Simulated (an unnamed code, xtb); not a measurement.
One start relaxed at several levels (xtb for GFN2-xTB, else the unnamed code in def2-TZVP; the unnamed code runs restricted): H6O2Si3 (intended: SMILES O1[SiH2]O[SiH2][SiH2]1), H10 moved onto Si2.

```xyz
11

O      0.2158    -1.1329     1.2389
Si    -1.0083     0.0571     0.9537
O     -0.4956     1.2846    -0.1535
Si     0.3735     0.4371    -1.3611
Si     0.9157    -1.4054    -0.2998
H     -1.3645     0.6887     2.2324
H     -2.2109    -0.6033     0.4215
H     -0.4995     0.1433    -2.5073
H      1.5726     1.1924    -1.7523
H      0.1260     0.8738     1.4089
H      2.3752    -1.5354    -0.1812
```
Charge 0, spin multiplicity 1.

Bonds are judged by distance (1.2 times the sum of covalent radii, 1.32 for bridging hydrogen, 1.5 where pieces are held stiffly; atoms across a flat four-ring of two O, N, S or halogen bridges, and doubly bridged s-block atoms, are not joined).

```csv
level,first stationary point,lowering from it (kcal/mol),final structure,point group,O–Si bonds (Å),Si–Si bonds (Å),Si–H bonds (Å),lowest mode (cm⁻¹),"rough cost (core-s, shared machine)"
GFN2-xTB,"flat minimum, with a mode at 23i cm⁻¹ along which no lower structure was found",0.0,O=[SiH][SiH2]O[SiH3],Cs,1.510 to 1.623,2.294,1.460 to 1.473,23i,-
PBE,minimum,0.0,"the intended ring (H10 stays on Si2, H7 moves from Si2 to Si5)",C2v,1.666 to 1.684,2.372,1.490 to 1.497,97,500
PBE0,minimum,0.0,O=[SiH][SiH2]O[SiH3],Cs,1.525 to 1.651,2.360,1.482 to 1.498,38,800
```

PBE0: Another start of this set ends 62.7 kcal/mol lower at this level (the intended structure, SMILES O1[SiH2]O[SiH2][SiH2]1; C2v).
